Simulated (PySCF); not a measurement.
**Vertical ionisation of several complexes**

Computed with PySCF 2.14.0, r2SCAN, def2-SVP on the ligands and scalar-relativistic core potentials on the metal (def2; Stuttgart 1997 for actinides; CRENBL for Ra), no spin-orbit coupling, vacuum. One electron is taken off at the relaxed geometry; the lower of the one or two spin states computed is given. Charges are Mulliken's.

```csv
compound,state,point group,M–first ligand (Å),ionisation energy (eV),−ε(HOMO) (eV),state after,change of charge on M (e),spin on M after (e)
[La(H2O)]3+,singlet,C2v,2.345,30.17,25.65,doublet,0.27,0.00
[Ac(H2O)]3+,singlet,C2v,2.411,29.71,25.15,doublet,0.26,0.00
[Ac(NH3)]3+,singlet,C3v,2.555,28.75,24.83,doublet,0.32,0.07
```

Q: What follows for compound [Lu(N2)]3+, state singlet, point group C∞v, M–first ligand (Å) 2.247?

A: ionisation energy (eV): 31.91, −ε(HOMO) (eV): 27.54, state after: doublet, change of charge on M (e): 0.20, spin on M after (e): 0.01.

One start shape was tried for each compound. Distances are means of the shortest metal–ligand contacts. Open shells may have lower solutions than those found. Not shown here to be minima: [La(H2O)]3+, [Ac(H2O)]3+, [Lu(N2)]3+, [Ac(NH3)]3+.

Timing: 12 timed runs behind this (inputs of 3 to 5 atoms) took 1.8 to 48 s of wall time each (median 11 s), on 2 threads of various AMD EPYC and Arm Neoverse processors. The hosts were shared with other jobs.
